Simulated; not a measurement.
**Nudged elastic band run: ClH8NO2SiTi**

Input:

```yaml
crystal:
  periodic: [false, false, false]
  atoms:
    - { symbol: Ti, position_ang: [-0.35438, -0.460589, 0.0158] }
    - { symbol: "N", position_ang: [-0.526095, -0.527987, 1.881923] }
    - { symbol: H, position_ang: [-1.248999, -0.037822, 2.420073] }
    - { symbol: H, position_ang: [0.110401, -1.021595, 2.518648] }
    - { symbol: O, position_ang: [1.257279, 0.220835, -0.439894] }
    - { symbol: H, position_ang: [2.114169, 0.067953, -0.002425] }
    - { symbol: O, position_ang: [-1.653436, 0.594365, -0.606349] }
    - { symbol: H, position_ang: [-2.478357, 0.3457, -1.061093] }
    - { symbol: Cl, position_ang: [-0.530169, -2.540484, -0.788607] }
    - { symbol: Si, position_ang: [2.121457, 2.875112, 1.343203] }
    - { symbol: H, position_ang: [3.293455, 1.999426, 0.985143] }
    - { symbol: H, position_ang: [1.513857, 3.453584, 0.100585] }
    - { symbol: H, position_ang: [2.623798, 3.98895, 2.222195] }
    - { symbol: H, position_ang: [1.109218, 2.064153, 2.101299] }
basis:
  gaussian: { orbitals: def2-SVP }
hamiltonian:
  xc: pbe
neb:
  order_check: false
  images: 5
  f_tol: 0.05
  max_iterations: 60
  final_atoms:
    - { symbol: Ti, position_ang: [-0.09721365, 0.25414905, 0.21837403] }
    - { symbol: "N", position_ang: [0.61775032, -0.30675902, 2.28800541] }
    - { symbol: H, position_ang: [0.31244185, -1.27680084, 2.4574792] }
    - { symbol: H, position_ang: [1.6410897, -0.26362752, 2.38706775] }
    - { symbol: O, position_ang: [1.09229062, -0.96962949, -0.35767078] }
    - { symbol: H, position_ang: [1.34795436, -1.03075266, -1.2965301] }
    - { symbol: O, position_ang: [-0.52748784, 1.20641235, -1.2217788] }
    - { symbol: H, position_ang: [-0.62358561, 2.06831149, -1.66008567] }
    - { symbol: Cl, position_ang: [-2.09696156, -0.4326926, 1.06757747] }
    - { symbol: Si, position_ang: [1.16761765, 2.46638916, 0.86213335] }
    - { symbol: H, position_ang: [1.9981963, 2.50270183, 2.13780511] }
    - { symbol: H, position_ang: [2.11809366, 2.90751706, -0.23474721] }
    - { symbol: H, position_ang: [0.19606512, 3.62481989, 1.01070173] }
    - { symbol: H, position_ang: [0.20594707, 0.27156229, 3.03216951] }
  initial_path:
    images:
      - { positions_ang: [[-0.35438, -0.460589, 0.0158], [-0.526095, -0.527987, 1.881923], [-1.248999, -0.037822, 2.420073], [0.110401, -1.021595, 2.518648], [1.257279, 0.220835, -0.439894], [2.114169, 0.067953, -0.002425], [-1.653436, 0.594365, -0.606349], [-2.478357, 0.3457, -1.061093], [-0.530169, -2.540484, -0.788607], [2.121457, 2.875112, 1.343203], [3.293455, 1.999426, 0.985143], [1.513857, 3.453584, 0.100585], [2.623798, 3.98895, 2.222195], [1.109218, 2.064153, 2.101299]] }
      - { positions_ang: [[-0.22190436, -0.31356884, 0.00787776], [-0.32601503, -0.37244817, 2.05510511], [-1.09140735, -0.15823182, 2.59228358], [0.38633126, -0.59509437, 2.6544273], [1.4519638, 0.18419801, -0.51608299], [2.1487697, -0.22672702, -0.27029927], [-1.42575905, 0.89458289, -0.60694419], [-2.29016054, 0.63232614, -0.98184108], [-0.67140481, -2.36326024, -0.79874803], [1.86600951, 2.66294151, 1.19040762], [3.03427316, 1.94829279, 1.21626473], [1.60740857, 3.31285987, -0.01949539], [1.89916003, 3.67080264, 2.05099962], [0.98493311, 1.74492762, 2.11654623]] }
      - { positions_ang: [[-0.08942872, -0.16654868, -4.449e-05], [-0.12593507, -0.21690934, 2.22828722], [-0.93381569, -0.27864163, 2.76449417], [0.66226152, -0.16859375, 2.79020659], [1.64664859, 0.14756101, -0.59227199], [2.18337039, -0.52140705, -0.53817354], [-1.1980821, 1.19480078, -0.60753938], [-2.10196409, 0.91895227, -0.90258916], [-0.81264063, -2.18603647, -0.80888906], [1.61056203, 2.45077102, 1.03761224], [2.77509133, 1.89715957, 1.44738647], [1.70096015, 3.17213574, -0.13957577], [1.17452207, 3.35265529, 1.87980425], [0.86064822, 1.42570225, 2.13179345]] }
      - { positions_ang: [[0.04304693, -0.01952852, -0.00796673], [0.0741449, -0.06137052, 2.40146934], [-0.77622404, -0.39905145, 2.93670475], [0.93819179, 0.25790688, 2.92598589], [1.84133339, 0.11092402, -0.66846098], [2.21797109, -0.81608707, -0.80604781], [-0.97040515, 1.49501867, -0.60813456], [-1.91376763, 1.20557841, -0.82333724], [-0.95387644, -2.00881271, -0.81903009], [1.35511454, 2.23860052, 0.88481686], [2.51590949, 1.84602636, 1.6785082], [1.79451172, 3.03141161, -0.25965616], [0.4498841, 3.03450793, 1.70860887], [0.73636333, 1.10647687, 2.14704068]] }
      - { positions_ang: [[-0.0037066, 0.07169733, 0.06748019], [0.25534671, -0.14316669, 2.36364803], [-0.41333541, -0.69163458, 2.7769629], [1.17249109, 0.08406208, 2.74634651], [1.59165247, -0.24926048, -0.56486425], [1.92796551, -0.88764227, -0.9695419], [-0.82276605, 1.39881656, -0.81268264], [-1.48370696, 1.49315611, -1.10225339], [-1.33490482, -1.48343934, -0.1901609], [1.29261558, 2.31453007, 0.87725569], [2.34333843, 2.06491818, 1.83160717], [1.90237237, 2.99011343, -0.25135318], [0.36527777, 3.23127858, 1.47597315], [0.55955791, 0.82817201, 2.44208362]] }
      - { positions_ang: [[-0.05046012, 0.16292319, 0.14292711], [0.43654851, -0.22496285, 2.32582672], [-0.05044678, -0.98421771, 2.61722105], [1.4067904, -0.08978272, 2.56670713], [1.34197154, -0.60944499, -0.46126752], [1.63795994, -0.95919747, -1.133036], [-0.67512694, 1.30261445, -1.01723072], [-1.05364628, 1.7807338, -1.38116953], [-1.71593319, -0.95806597, 0.43870828], [1.23011661, 2.39045962, 0.86969452], [2.17076737, 2.28381001, 1.98470614], [2.01023301, 2.94881524, -0.24305019], [0.28067145, 3.42804924, 1.24333744], [0.38275249, 0.54986715, 2.73712657]] }
      - { positions_ang: [[-0.09721365, 0.25414905, 0.21837403], [0.61775032, -0.30675902, 2.28800541], [0.31244185, -1.27680084, 2.4574792], [1.6410897, -0.26362752, 2.38706775], [1.09229062, -0.96962949, -0.35767078], [1.34795436, -1.03075266, -1.2965301], [-0.52748784, 1.20641235, -1.2217788], [-0.62358561, 2.06831149, -1.66008567], [-2.09696156, -0.4326926, 1.06757747], [1.16761765, 2.46638916, 0.86213335], [1.9981963, 2.50270183, 2.13780511], [2.11809366, 2.90751706, -0.23474721], [0.19606512, 3.62481989, 1.01070173], [0.20594707, 0.27156229, 3.03216951]] }
```

Command:

```bash
$ dft run input.yaml --threads 4 --pin off --max-ram 5120MiB --backend cpu --events-out ev --progress --plain --runs-dir out
```

Output, in part (warnings, iteration lines):

```
NEB end point (image 0): max|allowed force component| = 2.098e-2 eV/Å (the criterion of neb.relax_end_points is 1.000e-2)
NEB end point (image 6): max|allowed force component| = 2.200e-2 eV/Å (the criterion of neb.relax_end_points is 1.000e-2)
NEB iter   1: max|band force component| = 2.806e1 eV/Å  barrier→ = 7.3316 eV  barrier← = 7.3307 eV  Δτ_max = 0.2000 Å  (442 SCF iters)
NEB iter   2: max|band force component| = 2.709e0 eV/Å  barrier→ = 2.6983 eV  barrier← = 2.6974 eV  Δτ_max = 0.2000 Å  (200 SCF iters)
NEB iter   3: max|band force component| = 1.706e0 eV/Å  barrier→ = 1.8814 eV  barrier← = 1.8805 eV  Δτ_max = 0.2000 Å  (194 SCF iters)
NEB iter   4: max|band force component| = 1.021e0 eV/Å  barrier→ = 1.5379 eV  barrier← = 1.5370 eV  Δτ_max = 0.1969 Å  (186 SCF iters)
NEB iter   5: max|band force component| = 8.665e-1 eV/Å  barrier→ = 1.3144 eV  barrier← = 1.3135 eV  Δτ_max = 0.1986 Å  (176 SCF iters)
NEB iter   6: max|band force component| = 7.115e-1 eV/Å  barrier→ = 1.0766 eV  barrier← = 1.0757 eV  Δτ_max = 0.2000 Å  (169 SCF iters)
NEB iter   7: max|band force component| = 6.718e-1 eV/Å  barrier→ = 0.9181 eV  barrier← = 0.9173 eV  Δτ_max = 0.2000 Å  (176 SCF iters)
NEB iter   8: max|band force component| = 6.108e-1 eV/Å  barrier→ = 0.7172 eV  barrier← = 0.7163 eV  Δτ_max = 0.2000 Å  (182 SCF iters)
NEB iter   9: max|band force component| = 4.783e-1 eV/Å  barrier→ = 0.5793 eV  barrier← = 0.5784 eV  CI = image 3  Δτ_max = 0.2000 Å  (182 SCF iters)
NEB iter  10: max|band force component| = 1.010e0 eV/Å  barrier→ = 0.7636 eV  barrier← = 0.7628 eV  CI = image 3  Δτ_max = 0.1012 Å  (186 SCF iters)
NEB iter  11: max|band force component| = 1.131e0 eV/Å  barrier→ = 0.8059 eV  barrier← = 0.8050 eV  CI = image 3  Δτ_max = 0.2000 Å  (165 SCF iters)
NEB iter  12: max|band force component| = 1.252e0 eV/Å  barrier→ = 0.9150 eV  barrier← = 0.9141 eV  CI = image 3  Δτ_max = 0.1975 Å  (176 SCF iters)
NEB iter  13: max|band force component| = 1.312e0 eV/Å  barrier→ = 0.9505 eV  barrier← = 0.9497 eV  CI = image 3  Δτ_max = 0.2000 Å  (190 SCF iters)
NEB iter  14: max|band force component| = 1.427e0 eV/Å  barrier→ = 0.9621 eV  barrier← = 0.9613 eV  CI = image 3  Δτ_max = 0.1993 Å  (166 SCF iters)
NEB iter  15: max|band force component| = 1.549e0 eV/Å  barrier→ = 0.8902 eV  barrier← = 0.8894 eV  CI = image 3  Δτ_max = 0.1986 Å  (177 SCF iters)
NEB iter  16: max|band force component| = 1.426e0 eV/Å  barrier→ = 0.7571 eV  barrier← = 0.7563 eV  CI = image 3  Δτ_max = 0.2000 Å  (177 SCF iters)
NEB iter  17: max|band force component| = 1.458e0 eV/Å  barrier→ = 0.6641 eV  barrier← = 0.6632 eV  CI = image 3  Δτ_max = 0.2000 Å  (177 SCF iters)
NEB iter  18: max|band force component| = 1.726e0 eV/Å  barrier→ = 0.7589 eV  barrier← = 0.7580 eV  CI = image 3  Δτ_max = 0.1996 Å  (177 SCF iters)
NEB iter  19: max|band force component| = 1.995e0 eV/Å  barrier→ = 0.8033 eV  barrier← = 0.8024 eV  CI = image 3  Δτ_max = 0.2000 Å  (184 SCF iters)
NEB iter  20: max|band force component| = 2.067e0 eV/Å  barrier→ = 0.7313 eV  barrier← = 0.7305 eV  CI = image 3  Δτ_max = 0.1985 Å  (178 SCF iters)
NEB iter  21: max|band force component| = 1.753e0 eV/Å  barrier→ = 0.6828 eV  barrier← = 0.6819 eV  CI = image 3  Δτ_max = 0.1982 Å  (177 SCF iters)
NEB iter  22: max|band force component| = 1.328e0 eV/Å  barrier→ = 0.6483 eV  barrier← = 0.6475 eV  CI = image 3  Δτ_max = 0.1952 Å  (173 SCF iters)
NEB iter  23: max|band force component| = 8.245e-1 eV/Å  barrier→ = 0.6450 eV  barrier← = 0.6442 eV  CI = image 3  Δτ_max = 0.1989 Å  (177 SCF iters)
NEB iter  24: max|band force component| = 8.257e-1 eV/Å  barrier→ = 0.6143 eV  barrier← = 0.6134 eV  CI = image 3  Δτ_max = 0.1953 Å  (162 SCF iters)
NEB iter  25: max|band force component| = 6.463e-1 eV/Å  barrier→ = 0.4980 eV  barrier← = 0.4972 eV  CI = image 3  Δτ_max = 0.1005 Å  (170 SCF iters)
NEB iter  26: max|band force component| = 6.853e-1 eV/Å  barrier→ = 0.4965 eV  barrier← = 0.4957 eV  CI = image 3  Δτ_max = 0.1979 Å  (165 SCF iters)
NEB iter  27: max|band force component| = 7.697e-1 eV/Å  barrier→ = 0.5082 eV  barrier← = 0.5074 eV  CI = image 3  Δτ_max = 0.1943 Å  (177 SCF iters)
NEB iter  28: max|band force component| = 7.518e-1 eV/Å  barrier→ = 0.5211 eV  barrier← = 0.5202 eV  CI = image 3  Δτ_max = 0.1949 Å  (173 SCF iters)
NEB iter  29: max|band force component| = 7.301e-1 eV/Å  barrier→ = 0.5363 eV  barrier← = 0.5354 eV  CI = image 3  Δτ_max = 0.1979 Å  (170 SCF iters)
NEB iter  30: max|band force component| = 1.410e0 eV/Å  barrier→ = 0.8304 eV  barrier← = 0.8295 eV  CI = image 3  Δτ_max = 0.1001 Å  (173 SCF iters)
NEB iter  31: max|band force component| = 1.632e0 eV/Å  barrier→ = 0.9152 eV  barrier← = 0.9144 eV  CI = image 3  Δτ_max = 0.2000 Å  (167 SCF iters)
NEB iter  32: max|band force component| = 1.772e0 eV/Å  barrier→ = 1.2181 eV  barrier← = 1.2172 eV  CI = image 3  Δτ_max = 0.1995 Å  (167 SCF iters)
NEB iter  33: max|band force component| = 1.802e0 eV/Å  barrier→ = 1.3231 eV  barrier← = 1.3222 eV  CI = image 3  Δτ_max = 0.1987 Å  (165 SCF iters)
NEB iter  34: max|band force component| = 1.558e0 eV/Å  barrier→ = 1.4547 eV  barrier← = 1.4539 eV  CI = image 3  Δτ_max = 0.2000 Å  (168 SCF iters)
NEB iter  35: max|band force component| = 1.578e0 eV/Å  barrier→ = 1.5423 eV  barrier← = 1.5415 eV  CI = image 3  Δτ_max = 0.2000 Å  (165 SCF iters)
NEB iter  36: max|band force component| = 1.873e0 eV/Å  barrier→ = 1.6287 eV  barrier← = 1.6278 eV  CI = image 3  Δτ_max = 0.2000 Å  (170 SCF iters)
NEB iter  37: max|band force component| = 2.139e0 eV/Å  barrier→ = 1.9432 eV  barrier← = 1.9423 eV  CI = image 3  Δτ_max = 0.2000 Å  (173 SCF iters)
NEB iter  38: max|band force component| = 2.408e0 eV/Å  barrier→ = 2.3923 eV  barrier← = 2.3914 eV  CI = image 3  Δτ_max = 0.1890 Å  (175 SCF iters)
NEB iter  39: max|band force component| = 2.175e0 eV/Å  barrier→ = 2.6346 eV  barrier← = 2.6337 eV  CI = image 3  Δτ_max = 0.1960 Å  (173 SCF iters)
NEB iter  40: max|band force component| = 1.839e0 eV/Å  barrier→ = 2.4058 eV  barrier← = 2.4049 eV  CI = image 3  Δτ_max = 0.1971 Å  (179 SCF iters)
NEB iter  41: max|band force component| = 2.310e0 eV/Å  barrier→ = 2.3073 eV  barrier← = 2.3064 eV  CI = image 3  Δτ_max = 0.1993 Å  (178 SCF iters)
NEB iter  42: max|band force component| = 1.923e0 eV/Å  barrier→ = 1.9522 eV  barrier← = 1.9514 eV  CI = image 3  Δτ_max = 0.2000 Å  (172 SCF iters)
NEB iter  43: max|band force component| = 1.784e0 eV/Å  barrier→ = 1.7576 eV  barrier← = 1.7568 eV  CI = image 3  Δτ_max = 0.2000 Å  (179 SCF iters)
NEB iter  44: max|band force component| = 7.841e-1 eV/Å  barrier→ = 1.5253 eV  barrier← = 1.5244 eV  CI = image 3  Δτ_max = 0.2000 Å  (180 SCF iters)
NEB iter  45: max|band force component| = 8.141e-1 eV/Å  barrier→ = 1.3628 eV  barrier← = 1.3620 eV  CI = image 3  Δτ_max = 0.1001 Å  (173 SCF iters)
NEB iter  46: max|band force component| = 4.887e-1 eV/Å  barrier→ = 1.2995 eV  barrier← = 1.2987 eV  CI = image 3  Δτ_max = 0.1968 Å  (176 SCF iters)
NEB iter  47: max|band force component| = 4.957e-1 eV/Å  barrier→ = 1.2232 eV  barrier← = 1.2223 eV  CI = image 3  Δτ_max = 0.2000 Å  (168 SCF iters)
NEB iter  48: max|band force component| = 6.229e-1 eV/Å  barrier→ = 1.1800 eV  barrier← = 1.1791 eV  CI = image 3  Δτ_max = 0.0999 Å  (171 SCF iters)
NEB iter  49: max|band force component| = 4.294e-1 eV/Å  barrier→ = 1.1455 eV  barrier← = 1.1446 eV  CI = image 3  Δτ_max = 0.2000 Å  (175 SCF iters)
NEB iter  50: max|band force component| = 6.906e-1 eV/Å  barrier→ = 1.1191 eV  barrier← = 1.1182 eV  CI = image 3  Δτ_max = 0.0997 Å  (171 SCF iters)
NEB iter  51: max|band force component| = 9.338e-1 eV/Å  barrier→ = 1.1505 eV  barrier← = 1.1496 eV  CI = image 3  Δτ_max = 0.0505 Å  (174 SCF iters)
NEB iter  52: max|band force component| = 7.627e-1 eV/Å  barrier→ = 1.1399 eV  barrier← = 1.1390 eV  CI = image 3  Δτ_max = 0.1004 Å  (169 SCF iters)
NEB iter  53: max|band force component| = 5.577e-1 eV/Å  barrier→ = 1.1291 eV  barrier← = 1.1283 eV  CI = image 3  Δτ_max = 0.1971 Å  (175 SCF iters)
NEB iter  54: max|band force component| = 5.803e-1 eV/Å  barrier→ = 1.1311 eV  barrier← = 1.1302 eV  CI = image 3  Δτ_max = 0.1000 Å  (187 SCF iters)
NEB iter  55: max|band force component| = 2.245e-1 eV/Å  barrier→ = 1.1104 eV  barrier← = 1.1096 eV  CI = image 3  Δτ_max = 0.1975 Å  (174 SCF iters)
NEB iter  56: max|band force component| = 3.345e-1 eV/Å  barrier→ = 1.1228 eV  barrier← = 1.1219 eV  CI = image 3  Δτ_max = 0.1026 Å  (179 SCF iters)
NEB iter  57: max|band force component| = 1.711e-1 eV/Å  barrier→ = 1.1110 eV  barrier← = 1.1101 eV  CI = image 3  Δτ_max = 0.1028 Å  (170 SCF iters)
NEB iter  58: max|band force component| = 6.747e-1 eV/Å  barrier→ = 1.1063 eV  barrier← = 1.1055 eV  CI = image 3  Δτ_max = 0.0503 Å  (170 SCF iters)
NEB iter  59: max|band force component| = 1.892e-1 eV/Å  barrier→ = 1.0978 eV  barrier← = 1.0970 eV  CI = image 3  Δτ_max = 0.1001 Å  (164 SCF iters)
NEB iter  60: max|band force component| = 1.669e-1 eV/Å  barrier→ = 1.1033 eV  barrier← = 1.1024 eV  CI = image 3  Δτ_max = 0.0422 Å  (173 SCF iters)
Error: NEB band did not converge after 60 iterations: max|band force component| = 1.67e-1 eV/Å (threshold 5.0e-2); raise `neb.max_iterations` in a new run, which can start from the last band evaluated (`neb.initial_path`, with `crystal.atoms` and `neb.final_atoms` set to its first and last images), …
```

It did not converge within its limit. The band didn't meet its force threshold, so its energies are provisional: the largest band force was still 0.17 eV/Å, and over the last iterations the top stayed at 1.11 eV. Neighbouring images lie up to 3.1 Å apart, so the band is torn or far too coarse. Inner images lie below an end point, which means an intermediate or an end that isn't the lowest structure nearby. The orbitals stay closed-shell, which can raise the energy where a bond breaks towards radicals; this wasn't checked here.

Final band (atoms are numbered from 1 in the order of the input):

| image | path coordinate (Å) | energy (eV) | Si10–H14 (Å) | Ti1–Si10 (Å) | N2–H14 (Å) |
| --- | --- | --- | --- | --- | --- |
| 0 | 0.00 | 0.00 | 1.50 | 4.36 | 3.07 |
| 1 | 1.97 | -0.04 | 1.50 | 4.22 | 3.23 |
| 2 | 3.94 | -0.02 | 1.50 | 3.96 | 2.80 |
| 3 | 5.91 | 1.10 | 2.30 | 3.52 | 1.09 |
| 4 | 9.06 | 0.10 | 2.94 | 2.66 | 1.03 |
| 5 | 12.21 | 0.01 | 3.06 | 2.63 | 1.03 |
| 6 | 15.35 | 0.00 | 3.23 | 2.63 | 1.03 |

The run took 11 min on 4 threads of Arm Neoverse V2, with other jobs on the host, peak memory 0.23 GiB.
